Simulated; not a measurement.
`[CH3][GeH]([F])[SiH2]F` + NH₃ → `N[SiH2]F` + `[CH3][GeH2][F]`  (cleavage of the Si–Ge bond)

Gas-phase electronic energies from the program, PBE0-D4/def2-TZVP geometries. CCSD(T)/CBS is the MP2 limit (def2-TZVPP, def2-QZVPP) plus CCSD(T) − MP2 in def2-TZVPP, frozen cores. This one scheme is used for every species. DFT in def2-TZVPP. B3LYP here is the variant with VWN-RPA as its local correlation; programs differ in this. For Ge outer-core shells are correlated without core-valence functions, which leaves a few kJ/mol of doubt a bond. Scalar relativity is left out up to krypton. Each species was taken in one conformer, which may not be the lowest.

Problem. Is it downhill or uphill in electronic energy at CCSD(T)/CBS, and by how much? (Best estimate.)

Solution. The program gave: Downhill: ΔE = -71.6 kJ/mol.

Problem. What do these levels give: PBE-D4, r2SCAN-D4, B2PLYP, B3LYP, MP2/def2-TZVPP, CCSD/CBS(def2)? (Best estimate.)

Solution. The program gave: PBE-D4 -54.7, r2SCAN-D4 -68.7, B2PLYP -75.5, B3LYP -71.9, MP2/def2-TZVPP -78.7, CCSD/CBS(def2) -73.8 kJ/mol.

Largest T1 diagnostic among the species: 0.012.

From PBE to PBE0 (25 % exact exchange), in def2-TZVPP and without D4, ΔE moves by −7.3 kJ/mol. The D4 term adds +4.4 kJ/mol with B3LYP and +2.9 kJ/mol with PBE0; it sums over pairs of atoms, weighted by their polarisabilities, and B3LYP, whose exchange is more repulsive, gets the larger term.

Wall-clock times of runs on species here (4 to 11 atoms): PBE-D4/def2-TZVPP single point (4 runs), 1.1 to 3.9 s each; PBE0-D4/def2-TZVP vibrational analysis (3 runs), 7.5 to 66 s each. They ran on 2 threads of AMD EPYC 7R13 (where recorded). Some hosts were shared, so the times are rough. The program was a development build.
